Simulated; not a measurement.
Reaction (redistribution): `[CH3][GeH]([F])[N]=C=O` + `[F][SnH]([F])[F]` → `[CH3][GeH]([F])[F]` + `O=C=[N][SnH]([F])[F]`

Isolated molecules relaxed with PBE0-D4/def2-TZVP; ΔE leaves out vibrations. CCSD(T)/CBS adds triple-zeta CCSD(T) − MP2 to the extrapolated MP2 energy (def2 sets, frozen cores). DFT in def2-TZVPP. HSE06 is defined as in plane-wave codes. def2 core potentials past Kr. For Ge, Sn outer-core shells are correlated without core-valence functions, which leaves a few kJ/mol of doubt a bond. Scalar relativity is left out up to krypton. One conformer a species, not always the lowest.

```
             level  ΔE (kcal/mol)
          HSE06-D4           -2.7
RPA@PBE/def2-TZVPP           -3.5
```

(1) What does CCSD(T)/CBS give? (Best estimate.)

Largest T1 diagnostic among the species: 0.016.

Answers

(1) The program gave: -2.8 kcal/mol. The listed levels differ from it by 0.1, -0.7 kcal/mol.

From BLYP to BHLYP (50 % exact exchange), in def2-TZVPP and without D4, ΔE moves by −1.2 kcal/mol. At CCSD(T), def2-SVP lies −0.8 kcal/mol from the extrapolated value and def2-TZVPP −0.8 kcal/mol.

CCSD(T)/CBS has its own doubt, a few kJ/mol and more with outer-core shells, so smaller differences from it don't rank the levels.

Wall times of runs on species here (5 to 10 atoms): HSE06-D4/def2-TZVPP single point (2 runs), 1.6 to 3.7 s each on 2 threads; CCSD(T)/def2-TZVPP single point (4 runs), 3.7 s to 6.2 min each on 2 to 4 threads, plus one NVIDIA H100 GPU for one of the runs. They ran on AMD EPYC 7R13 or Arm Neoverse V2 (where recorded). Some hosts and some GPUs were shared with other jobs. The program was a development build.
